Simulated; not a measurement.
Two structures of CH$_{7}$BO$_{2}$, closed shell, reached by relaxing down either side of one saddle point (PBE0-D4/def2-TZVP). Energies are electronic, without zero-point energy. Basis: def2-TZVPP and def2-QZVPP; cores frozen in the correlated methods. Extrapolation: Hartree–Fock as exp(−7.88 √X), correlation as X^−2.97. First:

```xyz
11
angstrom
B -0.1608 0.8468 0.5992
O -0.3566 -0.4586 0.8872
C -1.1117 -1.2840 0.0297
H -0.7953 1.3841 -0.2712
H 0.4787 1.4775 1.3962
H 2.3281 0.3753 -0.1833
O 1.6635 0.6413 -0.8250
H -1.7064 -0.6913 -0.6720
H -0.4413 -1.9347 -0.5381
H -1.7759 -1.9059 0.6336
H 1.8776 1.5494 -1.0564
```

Second:

| atom | x (Å) | y (Å) | z (Å) |
| --- | --- | --- | --- |
| B1 | 0.2344 | 1.1849 | 0.0862 |
| O2 | 0.3776 | -0.6045 | 0.0283 |
| C3 | -0.8557 | -1.3188 | 0.0727 |
| H4 | -0.7242 | 1.3274 | -0.6389 |
| H5 | 0.0672 | 1.3294 | 1.2752 |
| H6 | 0.8181 | -0.7370 | -0.8199 |
| O7 | 1.4488 | 1.5818 | -0.4878 |
| H8 | -1.5244 | -0.9908 | -0.7258 |
| H9 | -0.6653 | -2.3906 | 0.0032 |
| H10 | -1.3086 | -1.0900 | 1.0351 |
| H11 | 2.1320 | 1.7082 | 0.1715 |

Problem. Which bonds change from the first to the second?

Solution. CH₅BO ([BH2][O][CH3]) + H₂O → BH₃O ([BH2][OH]) + CH₄O ([CH3][OH]) (still joined by a long B–O bond); bonds formed: B1–O7, O2–H6; bonds broken: H6–O7; bonds weakened to dative contacts: B1–O2.

Problem. Give the saddle point's structure and its height above each. (To be estimated.)

Solution. By the calculation: 15.01 kcal/mol above the first and 15.47 kcal/mol above the second (CCSD(T) at an estimated basis limit (MP2 extrapolated from triple and quadruple zeta, plus CCSD(T) − MP2 in triple zeta)).
```xyz
11
angstrom
B 0.1015 1.0397 0.3323
O 0.2254 -0.4981 0.4125
C -0.8520 -1.2983 -0.0374
H -0.9320 1.3799 -0.1803
H 0.4302 1.5714 1.3605
H 1.0697 -0.0971 -0.3987
O 1.2721 1.0452 -0.7149
H -1.2311 -0.9500 -1.0030
H -0.5060 -2.3292 -0.1262
H -1.6621 -1.2573 0.6929
H 2.0843 1.3939 -0.3376
```

The T1 diagnostic stays at or below 0.013.

Labels in which every atom is bracketed show which atoms are joined, not bond orders.

For scale, one of the runs: CCSD(T)/def2-TZVPP, 222 basis functions, launched by `dft run in.yaml --threads 4 --pin off --events-out ev --progress --plain --max-ram 9574MiB`. Time: 70 s of wall clock on 4 CPU threads of an Arm Neoverse V1; the host was shared. Peak host memory: 3.7 GiB.
